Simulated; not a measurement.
U XIII, configuration [Hg]. Calculated with a radial shooting solver on a logarithmic mesh with Libxc functionals: scalar-relativistic Kohn-Sham, r2SCAN, spin-unpolarised, spherical densities, finite nucleus; meta-GGA in the generalised Kohn-Sham scheme; Fermi nuclear charge, rms radius 5.8571 fm.

Normalised radial functions P(r) = r R(r), r in bohr:

r              4p       7s
0.002442   0.0451   0.0839
0.002842   0.0572   0.0893
0.003283   0.0715   0.0938
0.003821   0.0904   0.0977
0.004449   0.1138   0.1003
0.005138   0.1412   0.1011
0.005981   0.1764   0.0997
0.006963   0.2192   0.0952
0.008042   0.2675   0.0875
0.009362   0.3273   0.0752
0.0109     0.3964   0.0580
0.01259    0.4698   0.0369
0.01465    0.5536   0.0097
0.01706    0.6401  -0.0219
0.0197     0.7187  -0.0544
0.02293    0.7891  -0.0890
0.0267     0.8340  -0.1201
0.03083    0.8389  -0.1419
0.0359     0.7874  -0.1515
0.04179    0.6616  -0.1418
0.04826    0.4636  -0.1114
0.05618    0.1714  -0.0561
0.06541   -0.1888   0.0183
0.07614   -0.5761   0.1003
0.08794   -0.9087   0.1687
0.1024    -1.1442   0.2097
0.1192    -1.1786   0.1990
0.1376    -0.9721   0.1318
0.1602    -0.4963   0.0090
0.1865     0.1795  -0.1365
0.2154     0.8828  -0.2502
0.2508     1.5276  -0.2937
0.292      1.9226  -0.2251
0.3372     1.9959  -0.0618
0.3925     1.7799   0.1619
0.457      1.3715   0.3502
0.5278     0.9368   0.4124
0.6144     0.5412   0.3042
0.7153     0.2670   0.0383
0.826      0.1161  -0.2716
0.9616     0.0398  -0.5207
1.119      0.0110  -0.5589
1.293      0.0026  -0.3502
1.505      0.0004   0.0675
1.752      0.0000   0.5198
2.04       0.0000   0.8124
2.356      0.0000   0.8496
2.743      0.0000   0.6816
3.193      0.0000   0.4260
3.687      0.0000   0.2167
4.293      0.0000   0.0836
4.997      0.0000   0.0239
5.771      0.0000   0.0053
6.719      0.0000   0.0007

4p: eigenvalue -1259.4 eV, 2 radial nodes at r = 0.0606, 0.180 bohr, <r> = 0.344 bohr, 90 % of the charge inside 0.497 bohr. 7s (empty): eigenvalue -109.76 eV, 6 radial nodes at r = 0.0154, 0.0632, 0.162, 0.352, 0.728, 1.47 bohr, <r> = 2.20 bohr, 90 % of the charge inside 3.03 bohr.

Time and hardware: the calculation behind this needed 0.11 s of wall time on one thread (processor not recorded).
